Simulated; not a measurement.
The gradient vanishes at this geometry of [SO2(OH)]− (point group Cs).

```xyz
5

S      0.2412     0.4178     0.6201
O      1.5367     0.2161    -0.0657
O     -0.5812     1.4389    -0.0657
O     -0.5965    -1.0331     0.2399
H     -0.6002    -1.0396    -0.7287
```
Charge -1, spin multiplicity 1.

Task: Minimum or saddle, according to PBE0-D3(BJ)/def2-TZVPD, restricted?

Result: First-order saddle, 168i cm⁻¹. Vibrational wavenumbers (cm⁻¹): 168i, 423, 428, 536, 607, 1043, 1129, 1180, 3753. The lowest imaginary mode moves mainly H5. Stepping along it and relaxing lowers the energy by 0.014 eV: the bonds are kept, in a shape that is pyramidal, angles summing to 315° (that point against this one: another conformation, H–O–S–O torsions 14/102° against 58°), and the point group is then C1 (minimum). The finite-difference Hessian keeps the D3 coordination weights fixed.
